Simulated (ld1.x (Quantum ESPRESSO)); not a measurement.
**Logarithmic derivatives: Ra, RRKJ**

radium, norm-conserving RRKJ (Kleinman–Bylander form), made with ld1.x (Quantum ESPRESSO) 7.5 (revPBE, scalar-relativistic). Core [Xe] 4f14 5d10, reference 6s2 6p6 6d0 7s2 7p0. Waves: 6s (bound): rc 2.40 bohr; 6p (bound): rc 2.80 bohr; 6d (bound, empty): rc 2.85 bohr. Local part: all-electron potential smoothed inside 2.15 bohr (lloc = -1). Core correction: a·sin(br)/r model core inside 2.10 bohr.

Occupied shells without a wave of their own: 7s. They enter only through the test configuration that unscreens the potential, and ld1.x also counts them in the model core charge.

The phase is arctan(r·u′/u) with u = r·R(r), unwrapped; energies in Ry, scanned from -5 to 5 Ry. A pole is an energy at which the radial function vanishes at the test radius. The pseudo phase is shifted by a multiple of π to meet the all-electron one at the reference energy, and phase errors are pseudo minus all-electron; the curves can meet again beyond the range given. Levels narrower than the energy grid can be missing from the lists of poles.

For each channel, where are the poles, and over which energies does the pseudopotential scatter like the atom?

| channel | radius (bohr) | reference energy (Ry) | poles, all-electron | poles, pseudo | unbroken range about the reference energy with phases within 0.05 rad | phase error 1 Ry above the reference energy (rad) |
| --- | --- | --- | --- | --- | --- | --- |
| s | 3.09 | -2.57 | -2.44, 3.14 | -2.44, 1.34, 3.74 | below -0.3 | -0.002 |
| p | 3.09 | -1.22 | -0.82, 4.86 | -0.82, 2.95 | below 0.7 | -0.006 |
| d | 3.09 | -0.09 | 1.32 | 1.26 | below 2.3 | -0.007 |

ld1.x takes every shell without a wave as core, so the model core holds the 7s electrons as well and exchange and correlation see them twice. This cancels in the reference configuration, but the file is broken for other ones, and its errors say nothing about a proper core correction.

Phases in the s channel:

```csv
E (Ry),all-electron,pseudo
-5.00,1.404,1.404
-4.48,1.389,1.389
-3.96,1.367,1.367
-3.44,1.327,1.327
-2.92,1.173,1.173
-2.40,-1.605,-1.605
-1.88,-1.753,-1.754
-1.36,-1.824,-1.827
-0.84,-1.912,-1.922
-0.32,-2.082,-2.125
0.20,-2.580,-2.908
0.72,-3.816,-4.255
1.24,-4.364,-4.654
1.76,-4.543,-5.381
2.28,-4.630,-7.584
2.80,-4.685,-7.750
3.32,-4.726,-7.817
3.84,-4.762,-7.862
4.36,-4.798,-7.899
4.88,-4.842,-7.937
```

Run time: the calculation behind this took 2.3 s (wall time) on one thread (processor not recorded).
